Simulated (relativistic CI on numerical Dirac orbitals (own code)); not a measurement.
**Level scheme of Ac XXV**

These numbers are calculated, not measured: Dirac-Coulomb-Breit CI, orbitals from a KLI potential per configuration, a model potential for QED, unscaled Slater integrals (own radial code, finite nucleus).

Configurations in the expansion (outside the closed core [Kr] 4d10): 4f14.5s2.5p3, 4f14.5s.5p4, 4f14.5s2.5p2.5d, 4f14.5s.5p3.5d, 4f14.5s2.5p2.5f, 4f13.5s2.5p4, 4f14.5s.5p3.5f, 4f14.5s2.5p2.5g, 4f14.5p4.5d, 4f14.5s2.5p2.6s, 4f14.5s.5p2.5d2, 4f14.5s.5p3.5g, 4f14.5s2.5p.5d.5f, 4f14.5s2.5p2.6p, 4f13.5s2.5p3.5d, 4f14.5p4.6s, 4f14.5s.5p3.6s, 4f14.5s2.5p2.6d, 4f14.5s.5p2.5d.6s, 4f14.5s2.5p.5f.6s, 4f14.5p5, 4f13.5p6, 4f14.5s2.5p.5d2, 4f14.5s2.5d3, 4f14.5s.5p.5d3, 4f14.5s2.5d2.5f, 4f14.5s.5p.5d2.5f, 4f14.5p3.5d2, 4f14.5p2.5d3, 4f14.5p2.5d2.5f, 4f13.5p4.5d2, 4f14.5s2.5p.5f2, 4f14.5s2.5d.5f2, 4f14.5s.5p.5d.5f2, 4f14.5s2.5f3, 4f14.5s.5p.5f3, 4f14.5s2.5p.5d.6s, 4f14.5s2.5d2.6s, 4f14.5s.5p.5d2.6s, 4f14.5s2.5d.5f.6s, 4f14.5s.5p.5d.5f.6s, 4f14.5p4.5f, 4f13.5p5.5f, 4f14.5s.5p2.5d.5f, 4f14.5p2.5d.5f2, 4f14.5s2.5p.6s2, 4f14.5s2.5d.6s2, 4f14.5s.5p.5d.6s2, 4f14.5s2.5f.6s2, 4f14.5s.5p.5f.6s2. Double excitations out of closed p, d and f shells are left out; levels of such configurations are missing from the list, as are those of other unlisted configurations, and high levels can miss mixing partners. These lack a partner that the ground configuration has and come out too high: 4f13.5s2.5p3.5d, 4f14.5s2.5p2.5g, 4f14.5s.5p3.5g, 4f14.5s2.5p2.6p, 4f14.5s2.5p2.6d.

The lowest level is 4f14.5s2.5p3 2P°_3/2, with 46 % of that term; Hund's rules for 4f14.5s2.5p3 give 4S° with J = 3/2, of which the calculation keeps J, while another term leads.

```
No.        Configuration  Term     J  E (cm⁻¹)   %     Next component (%)    jj configuration (%)
  1         4f14.5s2.5p3   2P°   3/2         0  46                 27 4S°              5p3/2 (99)
  2         4f14.5s2.5p3   4S°   3/2    400446  54                 45 2D°      5p1/2 5p3/2^2 (99)
  3         4f14.5s2.5p3   2D°   5/2    426581  99   1 4f14.5s.5p3.5d 2D°      5p1/2 5p3/2^2 (99)
  4         4f14.5s2.5p3   2P°   1/2    459611  99                             5p1/2 5p3/2^2 (99)
  5           5p2(1S).5d    2D   3/2    754450  37                  35 4F      5p1/2^2 5d3/2 (96)
  6           5s.5p4(3P)    4P   5/2    841308  27  19 4f14.5s2.5p2.5d 2D      5p1/2^2 5d5/2 (61)
  7         4f14.5s2.5p3   2P°   3/2    865072  52                 28 2D°            5p3/2^3 (98)
  8           5s.5p4(3P)    4P   5/2    908064  44                  15 2D         5s 5p3/2^2 (59)
  9           5s.5p4(1S)    2S   1/2    959025  56                  31 4P         5s 5p3/2^2 (92)
 10           5s.5p4(3P)    2P   3/2    969868  37                  34 2D         5s 5p3/2^2 (86)
 11           5p2(1D).5d    2F   5/2   1154429  47                  45 4F  5p1/2 5p3/2 5d3/2 (97)
 12           5p2(3P).5d    4F   3/2   1154951  36                  27 4D  5p1/2 5p3/2 5d3/2 (95)
 13           5p2(3P).5d    4D   1/2   1156090  79                  15 2P  5p1/2 5p3/2 5d3/2 (97)
 14           5p2(1D).5d    2G   7/2   1179427  45                  27 2F  5p1/2 5p3/2 5d3/2 (94)
 15           5p2(3P).5d    4D   7/2   1229868  48                  36 4F  5p1/2 5p3/2 5d5/2 (99)
 16           5p2(3P).5d    2P   3/2   1232104  33      27 4f14.5s.5p4 4P  5p1/2 5p3/2 5d5/2 (69)
 17           5p2(1D).5d    2F   5/2   1242502  28                  28 4P  5p1/2 5p3/2 5d3/2 (59)
 18           5p2(1D).5d    2D   3/2   1250693  32                  26 2P  5p1/2 5p3/2 5d3/2 (87)
 19           5p2(1D).5d    2D   5/2   1252813  38                  23 4D  5p1/2 5p3/2 5d5/2 (56)
 20           5p2(1D).5d    2P   1/2   1254765  37                  36 4P  5p1/2 5p3/2 5d3/2 (91)
 21           5p2(1D).5d    2G   9/2   1257627  60                  39 4F  5p1/2 5p3/2 5d5/2 (99)
 22           5p2(1D).5d    2F   7/2   1323367  51                  25 2G  5p1/2 5p3/2 5d5/2 (90)
 23           5p2(3P).5d    2D   3/2   1323438  43                  21 4D  5p1/2 5p3/2 5d5/2 (68)
 24           5p2(3P).5d    2D   5/2   1326708  31                  30 2F  5p1/2 5p3/2 5d5/2 (80)
 25           5p2(3P).5d    2P   1/2   1331506  39                  35 2S  5p1/2 5p3/2 5d5/2 (79)
 26           5s.5p4(3P)    4P   3/2   1352137  33  30 4f14.5s2.5p2.5d 2P  5p1/2 5p3/2 5d5/2 (49)
 27           5s.5p4(1D)    2D   5/2   1379648  56                  14 4P   5s 5p1/2 5p3/2^3 (68)
 28           5s.5p4(3P)    2P   3/2   1426403  45                  33 2D   5s 5p1/2 5p3/2^3 (82)
 29           5s.5p4(3P)    2P   1/2   1428491  44                  26 4P   5s 5p1/2 5p3/2^3 (69)
 30         4f13.5p4(3P)   4G°  11/2   1612155  72                 28 2H°   4f7/2^7 5p3/2^2 (100)
 31         4f13.5p4(1D)   2G°   9/2   1612207  49                 38 4F°   4f7/2^7 5p3/2^2 (100)
 32         4f13.5p4(1D)   2F°   7/2   1614945  46                 27 4D°    4f7/2^7 5p3/2^2 (97)
 33         4f13.5p4(3P)   2D°   3/2   1616157  61                 22 2P°    4f7/2^7 5p3/2^2 (99)
 34         4f13.5p4(1D)   2D°   5/2   1623487  46                 25 2F°    4f7/2^7 5p3/2^2 (98)
 35  5s.5p3(2P°)<3P°>.5d   4D°   5/2   1626714  28                 24 6D°     5s 5p3/2 5d3/2 (91)
 36  5s.5p3(2P°)<3P°>.5d   4P°   1/2   1630851  43                 36 6D°     5s 5p3/2 5d3/2 (94)
 37  5s.5p3(4S°)<5S°>.5d   6D°   3/2   1631424  30                 24 4D°     5s 5p3/2 5d3/2 (93)
 38  5s.5p3(2P°)<3P°>.5d   4F°   7/2   1640852  25                 23 6D°     5s 5p3/2 5d3/2 (81)
 39           5p2(1D).5d    2D   3/2   1646620  33                  26 4P      5p3/2^2 5d3/2 (91)
 40           5p2(3P).5d    4P   1/2   1647630  39                  37 2P      5p3/2^2 5d3/2 (87)
 41           5p2(1D).5d    2D   5/2   1649562  27                  22 2F      5p3/2^2 5d3/2 (87)
 42           5p2(1D).5d    2F   7/2   1657970  42                  24 4D      5p3/2^2 5d3/2 (67)
 43         4f13.5p4(1S)   2F°   7/2   1663371  71                 15 4F°    4f7/2^7 5p3/2^2 (97)
 44           5p2(3P).5d    2F   7/2   1672079  62                  18 4D      5p3/2^2 5d5/2 (70)
 45           5p2(3P).5d    4F   9/2   1673976  59                  39 2G      5p3/2^2 5d5/2 (98)
```

Energies count from the lowest computed level; ° marks odd parity. Percentages are summed over parent terms; the parents shown are those of the largest component, closed shells are left out there, and <> holds an intermediate term. Filled j subshells are mostly left out of the jj labels.

The mean weight of the leading LS term, summed over parents, in these 45 levels is 47 %, and that of the leading jj configuration (from the same eigenvectors) 86 %, so jj coupling describes them better and the LS labels are nominal.

At this charge energies of transitions that change n are usually good to better than 1 %, and those within a shell (Δn = 0) to a few per cent.

LS names give the leading component of a level, which can be under half, so a name can repeat, a term be missing and a line seem to break the LS rules.

Timing: the run behind this took 19 s (wall time) on one thread of Intel Xeon Platinum 8259CL (Skylake/Cascade Lake). The host was shared, so the time is rough.
